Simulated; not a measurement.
Values are calculated unless marked as measured or tabulated.
Initial-state core-level shifts of the lawrencium ion Lr3+ when its valence configuration changes from [Rn] 5f14. Level of theory: scalar-relativistic Kohn-Sham, PBE, spin-unpolarised, spherical densities, finite nucleus; Fermi nuclear charge, rms radius 5.95 fm (estimated from 0.836 A^(1/3) + 0.57 fm) (a radial shooting solver on a logarithmic mesh with Libxc functionals). Shifts are changes of the shell-averaged eigenvalues in eV (positive: less bound); the change of the density at the nucleus, which sets a Mossbauer isomer shift, is in e/bohr^3, on a base of 1.782e+07.

valence                1s       4f       6s       6p  density at nucleus
5f12 6d2          -13.050  -14.367   -8.821   -6.564                +498
5f13 6d1           -6.413   -7.044   -4.450   -3.335                +239
5f13 7p1          -10.175  -10.820   -8.251   -6.850                +263
5f12 7p2          -20.808  -22.158  -16.517  -13.629                +567
5f13.5 7s0.5       -4.121   -4.447   -3.226   -2.579                +483
5f12 7s2          -17.296  -18.687  -13.108  -10.405               +2213
5f12 6d0.5 7s1.5  -16.203  -17.577  -12.014   -9.430               +1761
5f10 7s2 7p2      -39.914  -42.851  -29.797  -24.000               +3282
5f12.5 6d1 7s0.5  -10.705  -11.692   -7.675   -5.891                +757

Run times: 10 timed runs behind this took 0.14 to 0.16 s of wall time each (median 0.14 s), on one thread (processor not recorded).
